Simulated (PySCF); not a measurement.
3-methylsulfanylbuta-1,2-diene (C5H8S), SMILES C=C=C(C)SC. Atoms are numbered in the order given.

```xyz
14

C      2.5391     0.0478     1.2729
C      1.4244     0.2530     0.6209
C      0.3177     0.4612    -0.0572
C     -0.1874     1.8235    -0.4357
S     -0.5495    -0.9743    -0.6626
C     -2.1999    -0.7144     0.0324
H      2.5599     0.0138     2.3679
H      3.4876    -0.1047     0.7458
H     -1.1850     2.0101    -0.0068
H      0.4898     2.6085    -0.0720
H     -0.2783     1.9037    -1.5304
H     -2.1650    -0.6632     1.1303
H     -2.7943    -1.5909    -0.2624
H     -2.6860     0.1853    -0.3717
```

Coordinates come from a PBE0-D3(BJ)/def2-SVP optimisation. The values are those of a single conformer.

Level of theory: PySCF with CAM-B3LYP/def2-TZVP.

Atomic charges (e):

```json
[
 {"atom": "C1", "meta-Löwdin": "-0.30", "Mulliken": "-0.31", "IAO": "(withheld)"},
 {"atom": "C2", "meta-Löwdin": "0.02", "Mulliken": "0.04", "IAO": "0.03"},
 {"atom": "C3", "meta-Löwdin": "-0.11", "Mulliken": "-0.02", "IAO": "(withheld)"},
 {"atom": "C4", "meta-Löwdin": "-0.32", "Mulliken": "-0.38", "IAO": "(withheld)"},
 {"atom": "S5", "meta-Löwdin": "0.10", "Mulliken": "-0.05", "IAO": "0.15"},
 {"atom": "C6", "meta-Löwdin": "-0.40", "Mulliken": "-0.38", "IAO": "(withheld)"},
 {"atom": "H7", "meta-Löwdin": "0.14", "Mulliken": "0.14", "IAO": "0.17"},
 {"atom": "H8", "meta-Löwdin": "0.14", "Mulliken": "0.14", "IAO": "0.17"},
 {"atom": "H9", "meta-Löwdin": "0.12", "Mulliken": "0.13", "IAO": "0.14"},
 {"atom": "H10", "meta-Löwdin": "0.12", "Mulliken": "0.13", "IAO": "0.15"},
 {"atom": "H11", "meta-Löwdin": "0.12", "Mulliken": "0.14", "IAO": "0.15"},
 {"atom": "H12", "meta-Löwdin": "0.12", "Mulliken": "0.14", "IAO": "0.15"},
 {"atom": "H13", "meta-Löwdin": "0.13", "Mulliken": "0.14", "IAO": "0.16"},
 {"atom": "H14", "meta-Löwdin": "0.12", "Mulliken": "0.13", "IAO": "0.14"}
]
```

### Question
Some entries are withheld; supply them. (An estimate is asked for; the answer gives what the named calculation found.)

### Answer

- C1, IAO: -0.35
- C3, IAO: -0.14
- C4, IAO: -0.41
- C6, IAO: -0.51

Computed Mayer and Wiberg (Löwdin basis) orders of the bonds:
```tsv
bond	Mayer	Wiberg
C1–C2	1.95	2.18
C2–C3	1.83	1.96
C3–C4	0.88	1.26
C3–S5	1.01	1.37
S5–C6	1.06	1.45
C1–H7	0.95	0.87
C1–H8	0.94	0.87
C4–H9	0.97	0.89
C4–H10	0.98	0.89
C4–H11	0.97	0.89
C6–H12	0.96	0.94
C6–H13	0.96	0.93
C6–H14	0.96	0.94
```
